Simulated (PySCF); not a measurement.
## How methods differ on the ionisation energy of Mt⁹⁵⁺

Mt⁹⁵⁺ [Ne] 3s2 3p2 [3p1/2^2, M_J = 0] → Mt⁹⁶⁺ [Ne] 3s2 3p1 [3p1/2^1, M_J = 1/2], as a difference of total energies. All numbers are calculated (PySCF 2.14, the two-component X2C-1e Hamiltonian, in an uncontracted even-tempered set (17 s from 46 bohr⁻², ratio 2.4; 15 p from 60 bohr⁻², ratio 2.4; 4 d from 200 bohr⁻², ratio 2.6; 4 f from 290 bohr⁻², ratio 2.6)). Correlated levels: 1s2 frozen; the 44 highest virtual spinors dropped. "Screened" scales the spin-orbit matrix elements by Boettger's factors to mimic the two-electron term; Breit and QED terms are absent.

```tsv
method	ionisation energy (eV)
GHF (spin-free)	15999.7
GMP2 (spin-free)	16000.9
GHF (screened spin-orbit)	17941.4
GMP2 (screened spin-orbit)	17943.2
```

Breit and QED terms and the two-electron picture change are absent.

The spin-free rows relax to the high-spin LS determinant and lack the spin-orbit shift.

The labels give the starting determinants; with spin-orbit coupling the two ends relaxed to ⟨J²⟩ = 0.00, ⟨L²⟩ = 1.43, ⟨S²⟩ = 1.43 and ⟨J²⟩ = 0.75, ⟨L²⟩ = 2.17, ⟨S²⟩ = 0.92.

For comparison: 17900 ± 400 eV (theoretical estimate listed by NIST; NIST Atomic Spectra Database, ionization energies).
